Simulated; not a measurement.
Results of a calculation; reference values are marked as such.
All-electron atom: neutral astatine in [Hg] 6p5. Code: a radial shooting solver on a logarithmic mesh with Libxc functionals. Model: scalar-relativistic Kohn-Sham, LDA (Slater exchange, VWN5 correlation), spin-polarised, spherical densities, point nucleus; open shells are filled with parallel spins first (spin-orbit coupling, left out, can overturn this in heavy ions); hard spherical wall at 10 bohr.

Unscreened Slater integrals over Kohn-Sham orbitals (eV). They are taken over the spin-up orbitals. Empty in this configuration: 7s.

F0(6p,6p): 9.3940
F2(6p,6p): 5.0118
F0(6p,6s): 10.595
G1(6p,6s): 6.3149
F0(6p,5d): 11.750
F2(6p,5d): 3.5234
G1(6p,5d): 1.2087
G3(6p,5d): 1.0570
F0(6p,7s): 5.5934
G1(6p,7s): 0.73820
F0(6s,6s): 12.580
F0(6s,5d): 14.961
G2(6s,5d): 2.8831
F0(6s,7s): 5.7720
G0(6s,7s): 0.24271
F0(5d,5d): 21.817
F2(5d,5d): 11.470
F4(5d,5d): 7.7123
F0(5d,7s): 5.9863
G2(5d,7s): 0.21239
F0(7s,7s): 4.6661

Derived for the open shells (J is the average intra-shell exchange parameter used in DFT+U). 6p: J = F2/5 = 1.002 eV.

The calculation behind this took 0.35 s on one thread (processor not recorded).
